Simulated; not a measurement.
`C[N](C)[Sn]([F])([F])[F]` + `[CH3][InH][Br]` → `[F][SnH]([F])[F]` + `C[N](C)[In]([CH3])[Br]`  (redistribution)

Computed with an electronic-structure code on PBE0-D4/def2-TZVP structures; ΔE is electronic, products minus reactants. CCSD(T)/CBS adds triple-zeta CCSD(T) − MP2 to the extrapolated MP2 energy (def2 sets, frozen cores). DFT in def2-TZVPP. B3LYP here is the variant with VWN-RPA as its local correlation; programs differ in this. HSE06 is defined as in plane-wave codes. Elements past krypton have def2 core potentials. For Br, In, Sn outer-core shells are correlated without core-valence functions, which leaves a few kJ/mol of doubt a bond. Scalar relativity is left out up to krypton. One conformer a species, not always the lowest.

`C[N](C)[Sn]([F])([F])[F]`:

Cartesian coordinates in Å:
```
C 0.024 -1.488 -0.432
N 0.347 -0.154 0.038
C 1.034 0.666 -0.943
Sn -0.914 0.732 1.277
F -2.577 1.361 0.603
F -1.389 -0.454 2.674
F -0.105 2.263 2.041
H -0.626 -1.490 -1.318
H -0.460 -2.069 0.356
H 0.954 -2.004 -0.696
H 1.281 1.644 -0.524
H 0.455 0.816 -1.865
H 1.976 0.177 -1.214
```

`[CH3][InH][Br]`:

Cartesian coordinates in Å:
```
C 0.630 0.002 -0.875
In -0.811 -0.225 0.681
Br -0.234 1.173 2.671
H 0.381 -0.598 -1.750
H 0.680 1.055 -1.154
H 1.607 -0.297 -0.492
H -2.253 -1.110 0.919
```

`[F][SnH]([F])[F]`:

Z-matrix (Å, degrees):
```
Sn
F 1 1.891
F 1 1.891 2 105.0
F 1 1.891 2 105.0 3 110.4
H 1 1.682 2 113.7 3 -124.8
```

`C[N](C)[In]([CH3])[Br]`:

Z-matrix (Å, degrees):
```
C
N 1 1.439
H 1 1.101 2 111.7
H 1 1.094 2 111.4 3 120.1
H 1 1.101 2 111.7 3 -119.8
C 2 1.439 1 113.2 3 59.9
In 2 2.003 1 122.6 3 -119.9
H 6 1.091 2 111.0 1 180.0
H 6 1.101 2 111.5 1 -59.8
H 6 1.101 2 111.5 1 59.8
C 7 2.129 2 129.7 1 -0.1
Br 7 2.490 2 110.1 1 179.9
H 11 1.090 7 109.0 2 112.8
H 11 1.090 7 109.0 2 -128.5
H 11 1.089 7 110.7 2 -7.8
```

Question: Is it downhill or uphill in electronic energy at CCSD(T)/CBS, and by how much? (Best estimate.)

Answer: The calculation gave: Downhill: ΔE = -0.19 eV.

Question: What do these levels give: BHLYP-D4, ωB97M-V, r2SCAN, B3LYP, HSE06, BHLYP, LC-ωPBE, HF/def2-SVP, SCS-MP2/def2-TZVPP, MP2/def2-QZVPP, SCS-MP2/def2-QZVPP, CCSD/CBS(def2)? (Estimate.)

Answer: Computed: BHLYP-D4 -0.13, ωB97M-V -0.14, r2SCAN -0.14, B3LYP -0.14, HSE06 -0.14, BHLYP -0.12, LC-ωPBE -0.14, HF/def2-SVP -0.08, SCS-MP2/def2-TZVPP -0.19, MP2/def2-QZVPP -0.22, SCS-MP2/def2-QZVPP -0.19, CCSD/CBS(def2) -0.17 eV.

Largest T1 diagnostic among the species: 0.015.

In def2-TZVPP, CCSD(T) changes the Hartree–Fock value by −0.12 eV (the triples alone add −0.02 eV) and MP2 changes it by −0.16 eV. Leaving LDA and LC-ωPBE aside and taking each functional with its dispersion term where it has one, the values, not all of them listed here, spread over 0.04 eV, from B2PLYP to BHLYP-D4. LDA lies −0.06 eV from PBE without D4.

Wall times of runs on species here (5 to 15 atoms): BHLYP-D4/def2-TZVPP single point (4 runs), 1.5 to 10 s each on 2 to 4 threads, plus one NVIDIA H100 GPU for 2 of the runs; CCSD(T)/def2-SVP single point (4 runs), 2.3 to 11 s each on 2 to 4 threads, plus one NVIDIA H100 GPU for 2 of the runs; B97M-V/def2-TZVPP single point (4 runs), 3.7 to 12 s each on 2 to 4 threads, plus one NVIDIA H100 GPU for 2 of the runs; wB97M-V/def2-TZVPP single point (4 runs), 4.8 to 13 s each on 2 to 4 threads, plus one NVIDIA H100 GPU for 2 of the runs; CCSD(T)/def2-TZVPP single point (4 runs), 11 to 77 s each on 2 to 4 threads, plus one NVIDIA H100 GPU for 2 of the runs; PBE0-D4/def2-TZVP vibrational analysis (3 runs), 41 s to 1.9 min each on 2 to 4 threads, plus one NVIDIA H100 GPU for one of the runs. The processor was AMD EPYC 7R13 (where recorded). Some hosts and some GPUs were shared with other jobs. The program was a development build.
